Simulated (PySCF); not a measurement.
O$_{2}$Si, charge +1, sextet (typed; the unrestricted solution is spin-contaminated), at a GFN2-xTB geometry of the parent state (a state made from the parent by changing its charge; the spin is typed, not shown lowest).

Input for PySCF:
```python
from pyscf import gto, scf, mp

mol = gto.M(
    atom='''
O    -1.489616    0.176880   -0.042451
Si   -0.004916   -0.054538    0.039928
O     1.498219   -0.081438   -0.027423
''',
    basis='6-31g*',
    charge=1,
    spin=5,
    verbose=4,
)

mf = scf.UHF(mol)
mf.kernel()

pt = mp.MP2(mf)
pt.kernel()
print('E(MP2) = %.10f' % pt.e_tot)
```

Task: What does this run give for the SCF-reference <S^2>, number of basis functions, MP2 correlation energy, SCF-reference Mulliken (on the basis functions themselves) charges in atom order, SCF-reference HOMO energy, nuclear repulsion energy?

Result: 
```
Item                                                                                                  Result
--------------------------------------------------------------------------------  --------------------------
SCF-reference <S^2>                                                                                    8.899
number of basis functions                                                                                 46
MP2 correlation energy                                                                            -0.2949 Eh
SCF-reference Mulliken (on the basis functions themselves) charges in atom order  O1 0.20, Si2 0.59, O3 0.20
SCF-reference HOMO energy                                                                          -15.01 eV
nuclear repulsion energy                                                                          90.0602 Eh
```

These values belong to the state on which the SCF converged, which isn't shown to be the lowest.
